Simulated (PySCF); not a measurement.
Ranking problems on computed properties.

Species are written as SMILES; each is one conformer at its optimised geometry, gas phase, non-relativistic unless stated; the electronic structure was computed with PySCF and density fitting.

The conformers computed, where there is a choice (atom-mapped SMILES and torsion angles):
- `[CH2:1]=[C:2]([CH3:3])[C:4]1=[N:5][CH2:6][CH2:7][CH:8]1`: C1–C2–C4–N5 176°
- `[H]/[C:1]=[C:2]([CH3:3])\[CH:4]=[CH:5]/[S:6][CH:7]([F:8])[F:9]`: C1–C2–C4–C5 180°, C4–C5–S6–C7 180°, C5–S6–C7–F8 -59°
- `[F:1][C:2]([F:3])([F:4])[CH:5][SiH3:6]`: F1–C2–C5–Si6 128°
- `[CH3:1][NH:2][C@@H:3]1[C@@H:4]2[CH:5][C@H:6]3[C@@H:7]2[C@@H:8]13`: C1–N2–C3–C4 167°
- `[SiH3:1][SiH2:2][NH:3][CH2:4][C@@H:5]1[CH:6][CH2:7]1`: Si1–Si2–N3–C4 50°, Si2–N3–C4–C5 76°, N3–C4–C5–C6 144°

The conformers of `C=N[C@@H]1CC[C@@H]2[CH][C@@H]21` [doublet state] and `C[N][C@@]12C=CC[C@@H]1C2` [doublet state] aren't listed.

Question: Rank by isotropic g value, lowest first (unrestricted B3LYP/pcH-1, mean-field spin–orbit at GFN2-xTB geometries).
A. `CN[C@@H]1[C@@H]2[CH][C@H]3[C@@H]2[C@H]31` [radical]
B. `C[N][C@@]12C=CC[C@@H]1C2` [radical]
C. `[H]/[C]=C(C)\C=C/SC(F)F` [radical]
D. `C=N[C@@H]1CC[C@@H]2[CH][C@@H]21` [radical]
E. `C=C(C)C1=NCC[CH]1` [radical]
F. `FC(F)(F)[CH][SiH3]` [radical]

Answer: C (2.00213), F (2.00239), A (2.00258), D (2.00282), E (2.00346), B (2.00417).

Question: Rank by smallest rotational constant, lowest first (GFN2-xTB).
A. `[C@@H]12[C@H](NC)[C@@H]3[CH][C@H]2[C@@H]31` [radical]
B. `C=C(C)C1=NCC[CH]1` [radical]
C. `[H]/[C]=C(C)\C=C/SC(F)F` [radical]
D. `[SiH3][SiH2]NC[C@@H]1[CH]C1` [radical]

Answer: C (0.604 GHz), D (0.728 GHz), B (1.176 GHz), A (1.654 GHz).

Run times: 7 timed runs behind this (inputs of 10 to 19 atoms) took 30 s to 1.7 min of wall time each (median 88 s), on one thread of Arm Neoverse V2. The hosts were shared with other jobs.
